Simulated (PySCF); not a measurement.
## Predicted spectroscopic data

Calculated, not measured (PySCF 2.14.0 with density-fitted response routines): NMR shieldings at PBE0/pcSseg-1/GIAO, GFN2-xTB geometry. No relativistic terms, one conformer, no solvent model, one averaged value for each set of equivalent atoms.

Chemical shifts δ = σref − σ; TMS for ¹H, ¹³C, all at this level. Splittings of carbon signals by F and P are missing where no couplings were computed. Where no couplings were computed, multiplicities follow the n + 1 count of equivalent neighbours, and m marks all less simple cases (inequivalent or close neighbours, rings, F or P nearby). Shifts are as computed. Against solution values, carbons near 30 ppm lie about +3 ppm off and those near 130 ppm about +5 ppm. Of 1211 compounds with measured shifts, 218 miss one by over three times the rms of a fit or turn the order of signals round; such compounds aren't used in these exercises. OH and NH positions are gas-phase values without hydrogen bonding to other molecules.

**1.** `F[C@@H]1[C@H](C)C[SiH2]1`, C$_{4}$H$_{9}$FSi. ¹H NMR (500 MHz, computed): δ 5.43 (m, 1H), 4.93 (m, 1H), 4.80 (m, 1H), 2.98 (m, 1H), 1.32 (d, 3H), 1.31 (m, 1H), 0.74 (m, 1H). ¹³C{¹H} NMR (computed): δ 91.5, 40.5, 19.4, 10.4.

**2.** SMILES Cc1pcpc(C)c1C, C$_{7}$H$_{10}$P$_{2}$. ¹H NMR (500 MHz, computed): δ 10.55 (m, 1H), 3.04 (m, 6H), 2.62 (s, 3H). ¹³C{¹H} NMR (computed): δ 194.7 (CH), 176.7 (C), 147.6 (C), 30.0 (CH3), 19.7 (CH3).

**3.** SMILES C=C[C@H]1CN1, C$_{4}$H$_{7}$N. ¹H NMR (500 MHz, computed): δ 6.84 (m, 1H), 5.20 (m, 1H), 4.91 (m, 1H), 2.06 (m, 1H), 1.89 (m, 1H), 1.65 (m, 1H), 0.00 (br s, 1H). ¹³C{¹H} NMR (computed): δ 150.3, 112.8, 36.4, 29.4.

Timing: 3 timed runs behind this (PBE0/pcSseg-1 NMR shielding; inputs of 12 to 19 atoms) took 7.9 to 52 s of wall time each, on one thread of AMD EPYC 7B13 or Arm Neoverse V1 (where recorded). Some hosts were shared with other jobs.
